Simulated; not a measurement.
Ionisation of the polonium ion Po3+, [Hg] 6p1, to [Hg] as the strength of local exchange is varied. Calculated with a radial shooting solver on a logarithmic mesh with Libxc functionals: scalar-relativistic Kohn-Sham, Slater X-alpha exchange (alpha = 2/3 is LDA exchange), no correlation, spin-polarised, spherical densities, finite nucleus; open shells are filled with parallel spins first (spin-orbit coupling, left out, can overturn this in heavy ions); Fermi nuclear charge, rms radius 5.5628 fm.

| alpha | E(Po3+) (hartree) | exchange (hartree) | IE (eV) | -e of the level emptied (eV) | <r> of it (bohr) |
|---|---|---|---|---|---|
| 0.569 | -22106.9720 | -324.7110 | 32.811 | 28.410 (6p) | 2.418 |
| 0.639 | -22147.2133 | -365.3261 | 33.685 | 29.293 (6p) | 2.388 |
| 0.667 | -22163.3305 | -381.6130 | 34.038 | 29.649 (6p) | 2.376 |
| 0.738 | -22204.2520 | -423.0170 | 34.941 | 30.563 (6p) | 2.346 |
| 0.795 | -22237.1594 | -456.3655 | 35.674 | 31.307 (6p) | 2.323 |
| 0.843 | -22264.9088 | -484.5236 | 36.298 | 31.939 (6p) | 2.304 |
| 0.887 | -22290.3762 | -510.3955 | 36.873 | 32.525 (6p) | 2.287 |
| 0.984 | -22346.6231 | -567.6348 | 38.159 | 33.833 (6p) | 2.250 |

NIST Atomic Spectra Database: 36 +/- 1.7 eV (theoretical). The Delta-SCF value meets it near alpha = 0.82. Open shells are spherical and high-spin; term and fine-structure splittings are not resolved. Spin-orbit splitting is averaged out at the scalar-relativistic level.

Time and hardware: 16 timed runs behind this took 0.22 to 0.25 s of wall time each (median 0.23 s), on one thread (processor not recorded).
